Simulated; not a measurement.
Computed with an electronic-structure code on PBE0-D4/def2-TZVP structures; ΔE is electronic, products minus reactants. CCSD(T)/CBS is the MP2 limit (def2-TZVPP, def2-QZVPP) plus CCSD(T) − MP2 in def2-TZVPP, frozen cores. This one scheme is used for every species. Functionals use def2-TZVPP. B3LYP here is the variant with VWN-RPA as its local correlation; programs differ in this. For As outer-core shells are correlated without core-valence functions, which leaves a few kJ/mol of doubt a bond. Scalar relativity is left out up to krypton. Each species was taken in one conformer, which may not be the lowest.

Consider the cleavage of the As–Si bond: `N[SiH]([AsH2])C=O` + CH₃OH → `CO[AsH2]` + `N[SiH2]C=O`.

Question: Is it downhill or uphill in electronic energy at CCSD(T)/CBS, and by how much? (Best estimate.)

Answer: The calculation gave: Uphill: ΔE = +58.4 kJ/mol.

Question: What do these levels give: revPBE-D4, BHLYP-D4, B2PLYP, PBE-QIDH, revPBE, B3LYP? (An estimate is asked.)

Answer: The calculation gave: revPBE-D4 60.0, BHLYP-D4 51.2, B2PLYP 48.1, PBE-QIDH 61.0, revPBE 60.8, B3LYP 46.8 kJ/mol.

Largest T1 diagnostic among the species: 0.014.

From r2SCAN to r2SCAN0 (25 % exact exchange), in def2-TZVPP and without D4, ΔE moves by +3.7 kJ/mol. In def2-TZVPP, CCSD(T) changes the Hartree–Fock value by +14.1 kJ/mol (the triples alone add +1.1 kJ/mol) and MP2 changes it by +17.2 kJ/mol. Leaving LDA and LC-ωPBE aside and taking each functional with its dispersion term where it has one, the values, not all of them listed here, spread over 22.1 kJ/mol, from B97M-V to HSE06-D4.

Wall-clock times of runs on species here (6 to 11 atoms): revPBE-D4/def2-TZVPP single point (4 runs), 1.1 to 2.8 s each; BHLYP-D4/def2-TZVPP single point (4 runs), 1.3 to 4.8 s each; MP2/def2-QZVPP single point (3 runs), 16 to 39 s each; PBE0-D4/def2-TZVP vibrational analysis (4 runs), 29 s to 3.8 min each. They ran on 2 to 4 threads of Arm Neoverse V1 (where recorded). Some hosts were shared with other jobs. The program was a development build.
